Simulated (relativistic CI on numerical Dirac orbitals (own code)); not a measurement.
## Electric-dipole transitions in Fl XLII

Computed by Dirac-Coulomb-Breit CI, orbitals from a KLI potential per configuration, model QED, unscaled Slater integrals (own radial code, finite nucleus).

Configuration list (outside the closed core [Kr] 4d10 4f14): 5s2 5p6 5d5, 5s2 5p6 5d4 5f, 5s2 5p5 5d6, 5s2 5p6 5d4 5g, 5s2 5p6 5d4 6s, 5s2 5p5 5d5 5f, 5s 5p6 5d6, 5s2 5p6 5d3 5f 6s, 5s2 5p6 5d4 6p, 5s2 5p5 5d5 5g, 5s 5p6 5d5 5f, 5s2 5p6 5d3 6s 6p, 5s2 5p6 5d4 7s, 5s2 5p6 5d3 6s2, 5s2 5p6 5d2 5f 6s2, 5s2 5p6 5d2 5g 6s2, 5s2 5p5 5d3 5f 6s2, 5p6 5d7, 5p5 5d8, 5p5 5d7 5f. Double excitations out of closed p, d and f shells are left out; levels of such configurations are missing from the list, as are those of other unlisted configurations, and high levels can miss mixing partners. These lack a partner that the ground configuration has and come out too high: 5s2 5p5 5d5 5g.

```tsv
λ vac (Å)	Lower	Upper	A (s⁻¹)	log gf	S velocity/length
42.029	5s2 5p6 5d5 4G_7/2 [3]	5s2 5p6 5d4 5f 2G°_9/2 [312]	1.54e+12	0.61	0.84
42.081	5s2 5p6 5d5 6S_5/2 [2]	5s2 5p6 5d4 5f 2F°_7/2 [292]	1.31e+12	0.44	0.83
42.091	5s2 5p6 5d5 6S_5/2 [2]	5s2 5p6 5d4 5f 4D°_5/2 [291]	1.74e+12	0.44	0.82
42.131	5s2 5p6 5d5 2H_11/2 [4]	5s2 5p6 5d4 5f 2H°_11/2 [313]	1.65e+12	0.72	0.84
42.153	5s2 5p6 5d5 4D_3/2 [5]	5s2 5p6 5d4 5f 4F°_3/2 [311]	4.28e+12	0.66	0.81
42.192	5s2 5p6 5d5 2G_9/2 [6]	5s2 5p6 5d4 5f 2H°_11/2 [317]	1.05e+12	0.53	0.85
42.251	5s2 5p6 5d5 2D_5/2 [1]	5s2 5p6 5d4 5f 2D°_5/2 [133]	9.06e+12	1.16	0.80
42.309	5s2 5p6 5d5 2F_7/2 [8]	5s2 5p6 5d4 5f 2G°_9/2 [326]	7.68e+12	1.31	0.84
42.317	5s2 5p6 5d5 2D_5/2 [7]	5s2 5p6 5d4 5f 2G°_7/2 [322]	4.45e+12	0.98	0.83
42.342	5s2 5p6 5d5 4G_7/2 [3]	5s2 5p6 5d4 5f 2F°_7/2 [304]	3.64e+12	0.89	0.81
42.357	5s2 5p6 5d5 2H_11/2 [4]	5s2 5p6 5d4 5f 2I°_13/2 [306]	8.69e+12	1.52	0.86
42.357	5s2 5p6 5d5 2D_3/2 [10]	5s2 5p6 5d4 5f 2F°_5/2 [346]	4.96e+12	0.90	0.81
42.379	5s2 5p6 5d5 4G_7/2 [3]	5s2 5p6 5d4 5f 4F°_9/2 [302]	2.22e+12	0.78	0.84
42.383	5s2 5p6 5d5 2D_5/2 [1]	5s2 5p6 5d4 5f 2F°_7/2 [132]	8.19e+12	1.25	0.82
42.392	5s2 5p6 5d5 2G_9/2 [6]	5s2 5p6 5d4 5f 2H°_11/2 [313]	5.37e+12	1.24	0.85
42.392	5s2 5p6 5d5 2G_9/2 [6]	5s2 5p6 5d4 5f 2G°_9/2 [312]	3.04e+12	0.91	0.80
42.429	5s2 5p6 5d5 2D_5/2 [1]	5s2 5p6 5d4 5f 2P°_3/2 [131]	7.72e+12	0.92	0.80
42.504	5s2 5p6 5d5 2F_7/2 [8]	5s2 5p6 5d4 5f 2G°_7/2 [322]	2.46e+12	0.73	0.80
42.537	5s2 5p6 5d5 6S_5/2 [2]	5s2 5p6 5d4 5f 4F°_3/2 [275]	3.49e+12	0.58	0.80
42.539	5s2 5p6 5d5 2D_5/2 [7]	5s2 5p6 5d4 5f 2F°_5/2 [315]	4.75e+12	0.89	0.80
42.548	5s2 5p6 5d5 4D_3/2 [5]	5s2 5p6 5d4 5f 4F°_5/2 [301]	2.59e+12	0.63	0.82
42.610	5s2 5p6 5d5 6S_5/2 [2]	5s2 5p6 5d4 5f 4G°_5/2 [273]	1.62e+12	0.42	0.81
42.660	5s2 5p6 5d5 4D_3/2 [5]	5s2 5p6 5d4 5f 2F°_5/2 [298]	2.07e+12	0.53	0.81
42.673	5s2 5p6 5d5 4G_7/2 [3]	5s2 5p6 5d4 5f 4D°_5/2 [291]	4.40e+12	0.86	0.80
42.693	5s2 5p6 5d5 6S_5/2 [2]	5s2 5p6 5d4 5f 4P°_5/2 [271]	3.83e+12	0.80	0.81
42.711	5s2 5p6 5d5 2G_9/2 [6]	5s2 5p6 5d4 5f 2F°_7/2 [304]	2.30e+12	0.70	0.78
42.748	5s2 5p6 5d5 2G_9/2 [6]	5s2 5p6 5d4 5f 4F°_9/2 [302]	1.29e+12	0.55	0.83
42.839	5s2 5p6 5d5 6S_5/2 [2]	5s2 5p6 5d4 5f 6P°_7/2 [266]	1.97e+12	0.64	0.82
42.886	5s2 5p6 5d5 2H_11/2 [4]	5s2 5p6 5d4 5f 2H°_11/2 [288]	4.49e+12	1.17	0.79
42.973	5s2 5p6 5d5 4G_7/2 [3]	5s2 5p6 5d4 5f 2G°_9/2 [279]	1.82e+12	0.70	0.83
43.012	5s2 5p6 5d5 2D_3/2 [10]	5s2 5p6 5d4 5f 2D°_3/2 [331]	4.35e+12	0.68	0.77
43.156	5s2 5p6 5d5 2G_9/2 [6]	5s2 5p6 5d4 5f 2H°_11/2 [288]	1.00e+12	0.53	0.83
43.175	5s2 5p6 5d5 4G_7/2 [3]	5s2 5p6 5d4 5f 2H°_9/2 [274]	9.73e+11	0.43	0.82
43.266	5s2 5p6 5d5 2D_5/2 [7]	5s2 5p6 5d4 5f 2F°_7/2 [292]	1.79e+12	0.60	0.81
43.443	5s2 5p6 5d5 2H_11/2 [4]	5s2 5p6 5d4 5f 4G°_11/2 [270]	9.50e+11	0.51	0.79
43.462	5s2 5p6 5d5 2F_7/2 [8]	5s2 5p6 5d4 5f 2F°_7/2 [292]	2.15e+12	0.69	0.78
43.830	5s2 5p6 5d5 2G_9/2 [6]	5s2 5p6 5d4 5f 6P°_7/2 [266]	1.85e+12	0.63	0.78
44.812	5s2 5p6 5d5 4D_7/2 [12]	5s2 5p6 5d4 5f 4F°_9/2 [389]	1.61e+12	0.69	0.83
44.827	5s2 5p6 5d5 4G_9/2 [14]	5s2 5p6 5d4 5f 2H°_11/2 [392]	1.43e+12	0.71	0.86
44.869	5s2 5p6 5d5 4G_11/2 [13]	5s2 5p6 5d4 5f 4F°_9/2 [389]	1.53e+12	0.67	0.80
44.921	5s2 5p6 5d5 2I_13/2 [15]	5s2 5p6 5d4 5f 2I°_13/2 [395]	2.29e+12	0.99	0.79
45.517	5s2 5p6 5d5 6S_5/2 [2]	5s2 5p6 5d4 5f 2F°_7/2 [191]	8.63e+11	0.33	0.82
46.256	5s2 5p6 5d5 2H_11/2 [4]	5s2 5p6 5d4 5f 2G°_9/2 [193]	9.10e+11	0.47	0.79
49.859	5s2 5p6 5d5 2I_13/2 [15]	5s2 5p6 5d4 5f 2H°_11/2 [303]	1.64e+12	0.86	0.86
52.106	5s2 5p6 5d5 2H_11/2 [4]	5s2 5p6 5d4 5f 2I°_13/2 [115]	5.88e+11	0.53	0.82
```

Terms are leading LS components. Brackets give the number of a level in order of energy, since labels repeat. The list gives strong lines, with weight on those to low levels, among the lowest 400 of 10458 levels, so that lines to higher ones, which can be the strongest, are missing. Levels whose partners in the same complex of configurations lie outside the list can be far off, and so can their lines. Rates are taken at the computed energies, electric ones in the length gauge. A velocity-to-length ratio far from 1 marks an uncertain rate.

At this charge energies of transitions that change n are usually good to better than 1 %, and those within a shell (Δn = 0) to a few per cent.

LS names give the leading component of a level, which can be under half, so a name can repeat, a term be missing and a line seem to break the LS rules.

Run time: the run behind this took 15 s on one thread of Intel Xeon Platinum 8488C (Sapphire Rapids). The host was shared, so the time is rough.
